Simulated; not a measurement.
The numbers below are computed, except where a source is named.
Valence configurations of Po II. Level of theory: Dirac Kohn-Sham, PBE, spin-unpolarised, spherical densities, point nucleus; open shells fill j = l - 1/2 first (a radial shooting solver on a logarithmic mesh with Libxc functionals). Energies are relative to [Hg] 6p3; eigenvalues in eV.

| valence | E (eV) | e(4f5/2) | e(4f7/2) | e(5d3/2) | e(5d5/2) | e(6p1/2) |
|---|---|---|---|---|---|---|
| [Hg] 6p3 | 0.000 | -183.53 | -177.55 | -42.883 | -39.442 | -14.575 |
| [Xe] 4f13.5 5d10 6s2 6p3.5 | 85.301 | -194.13 | -188.07 | -46.476 | -42.866 | -15.523 |
| [Xe] 4f13 5d10 6s2 6p4 | 175.54 | -204.88 | -198.74 | -50.112 | -46.331 | -16.460 |
| [Xe] 4f13.5 5d10 6s1 6p4.5 | 98.595 | -196.12 | -190.06 | -48.307 | -44.672 | -16.480 |
| [Xe] 4f14 5d10 6p5 | 25.756 | -187.51 | -181.54 | -46.542 | -43.052 | -16.488 |
| [Xe] 4f14 5d9 6s2 6p4 | 29.378 | -190.27 | -184.28 | -47.904 | -44.322 | -16.313 |
| [Xe] 4f12 5d10 6s2 6p5 | 371.13 | -226.82 | -220.51 | -57.505 | -53.383 | -18.309 |
| [Xe] 4f14 5d10 6s1 6p4 | 12.700 | -185.56 | -179.58 | -44.753 | -41.288 | -15.562 |
| [Xe] 4f14 5d8 6s2 6p5 | 62.268 | -197.03 | -191.04 | -52.833 | -49.109 | -17.974 |
| [Xe] 4f14 5d9.5 6p5.5 | 40.987 | -190.80 | -184.82 | -48.966 | -45.405 | -17.301 |

NIST lists [Hg] 6p3 as the ground configuration; this level of theory agrees among the configurations tried. The energies are those of spherical spin-averaged densities, not of single terms.

Time and hardware: 10 timed runs behind this needed 0.24 to 0.26 s of wall time each (median 0.25 s), on one thread (processor not recorded).
